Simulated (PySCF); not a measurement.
Identify the unknown among the candidates.

All candidates are C7H11NO.

| technique | computed result |
| --- | --- |
| 13C NMR | chemical shifts (computed TMS as zero) by class: 171.5 (1 C), 156.5 (1 C), 144.2 (1 C), 125.3 (1 C), 124.4 (1 C), 39.6 (1 C), 33.0 (1 C) ppm [GIAO PBE0/pcSseg-1] |
| NMR, other nuclei | isotropic shieldings of nuclei other than C and H, by class: 145 (1 N), -93 (1 O) ppm [GIAO PBE0/pcSseg-1] |
| 1H NMR | chemical shifts (computed TMS as zero) by class: 6.69 (1 H), 5.61 (1 H), 5.52 (1 H), 5.48 (1 H), 5.43 (1 H), 3.13 (3 H), 2.96 (3 H) ppm [GIAO PBE0/pcSseg-1] |
| Dipole | 3.90 D [PBE0/pcSseg-1] |
| Rotational structure | rotational constants A, B, C: 2.205, 1.299, 1.210 GHz [GFN2-xTB] |

The electronic properties come from PySCF, for the isolated species, density fitting. Levels stand in brackets. Geometry: GFN2-xTB, one conformer, isolated molecule. NMR values are class means; diastereotopic atoms form classes of their own.

Task: Which candidate is it?
A. `C=CC(=C)C(=O)N(C)C`
B. `N#C[C@H]1CCCCCO1`
C. `NC[C@@H]1CC=CC(=O)C1`

Result: A. It is `C=CC(=C)C(=O)N(C)C`. Numbering: `[CH2:1]=[CH:2][C:3](=[CH2:4])[C:5](=[O:6])[N:7]([CH3:8])[CH3:9]`. Its formula, C7H11NO, gives 3 degrees of unsaturation: 0 rings and 3 π bonds in the structure found. 7 carbons fall into 7 classes; from least to most shielded: amide carbonyl carbon [C5] (171.5 ppm), fully substituted alkene carbon [C3] (156.5 ppm), alkene CH carbon [C2] (144.2 ppm), terminal =CH2 carbon [C1] (125.3 ppm), terminal =CH2 carbon [C4] (124.4 ppm), N-methyl carbon [C8] (39.6 ppm), N-methyl carbon [C9] (33.0 ppm). Hydrogen classes from least to most shielded: 1 H on an alkene CH carbon, C2 (6.69 ppm), 1 H on a terminal =CH2 carbon, C1 (5.61 ppm), 1 H on a terminal =CH2 carbon, C4 (5.52 ppm), 1 H on a terminal =CH2 carbon, C1 (5.48 ppm), 1 H on a terminal =CH2 carbon, C4 (5.43 ppm), 3 H on an N-methyl carbon, C9 (3.13 ppm, a mean of values up to 2.8 ppm apart in this geometry), 3 H on an N-methyl carbon, C8 (2.96 ppm, a mean of values up to 1.0 ppm apart in this geometry). The other shieldings belong to: 145 ppm, amide nitrogen [N7]; -93 ppm, amide oxygen [O6]. The optimised geometry has point group C1 and is an asymmetric top.

The others, at the same levels:
- `N#C[C@H]1CCCCCO1` fails: its computed 13C shifts are 124.8 (1 C), 68.9 (1 C), 66.8 (1 C), 40.4 (1 C), 35.8 (1 C), 34.8 (1 C), 27.4 (1 C) ppm, 1H shifts are 4.37 (1 H), 4.08 (1 H), 3.61 (1 H), 2.31 (1 H), 2.03 (1 H), 1.86 (1 H), 1.82 (1 H), 1.67 (1 H), 1.64 (1 H), 1.53 (1 H), 1.18 (1 H) ppm and rotational constant A is 2.917 GHz (against 2.205 GHz).
- `NC[C@@H]1CC=CC(=O)C1` fails: its computed 13C shifts are 201.6 (1 C), 159.1 (1 C), 136.9 (1 C), 54.1 (1 C), 47.2 (1 C), 42.7 (1 C), 35.8 (1 C) ppm, 1H shifts are 7.40 (1 H), 6.18 (1 H), 3.35 (1 H), 3.29 (1 H), 2.51 (1 H), 2.19 (1 H), 1.92 (1 H), 1.91 (1 H), 1.69 (1 H), 0.48 (2 H) ppm and rotational constant A is 3.263 GHz (against 2.205 GHz).

Each candidate is one conformer, not necessarily the lowest. The conformers computed, where there is a choice (atom-mapped SMILES and torsion angles):
- `[CH2:1]=[CH:2][C:3](=[CH2:4])[C:5](=[O:6])[N:7]([CH3:8])[CH3:9]`: C1–C2–C3–C4 -177°, C2–C3–C5–O6 -97°, C3–C5–N7–C8 2°

The conformers of `N#C[C@H]1CCCCCO1` and `NC[C@@H]1CC=CC(=O)C1` aren't listed.

Cost: 3 timed runs behind this (PBE0/pcSseg-1 NMR shielding; inputs of 20 atoms) took 35 to 64 s of wall time each, on one thread (processor not recorded).
